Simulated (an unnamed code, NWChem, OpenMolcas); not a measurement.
# Worked example: C3H7Cl + CuSH → C3H8S + CuCl

Gas-phase species: C3H7Cl `CCCCl`, singlet; CuSH `[SH][Cu]`, singlet; C3H8S (1-propanethiol) `CCCS`, singlet; CuCl (cuprous chloride), singlet. The partners trade Cl for SH: C–Cl and Cu–SH bonds give way to C–SH and Cu–Cl.

Shapes, held fixed at every level: PBE0-D4/def2-TZVP. Flexible molecules stand in one conformer, not always the lowest. Programs: unnamed code, NWChem 7.3.0, OpenMolcas 26.06. A level may come from different programs for different species; with the same settings they agree closely. Electronic energies: no zero-point or thermal term.

At PBE0/def2-SVP; 1 Eh = 2625.50 kJ/mol:

```
species   energy (Eh)
 C3H7Cl   -578.208465
   CuSH  -2038.572912
  C3H8S   -516.828187
   CuCl  -2099.966517
```

Question: Work out ΔE of the reaction at this level.

Answer: 
1. Products less reactants: (-516.828187) + (-2099.966517) − [(-578.208465) + (-2038.572912)] = -0.013327 Eh = -35.0 kJ/mol.

Other levels give -102.4 (HF/STO-3G) to -31.2 kJ/mol (B3LYP/6-31G* (Cartesian functions)). No measured value is set beside it here. Relativity is left out for Cu. PBE0/def2-SVP lies outside the range of the other correlated levels here, so it shouldn't be taken on trust.

The unnamed code was a development build.
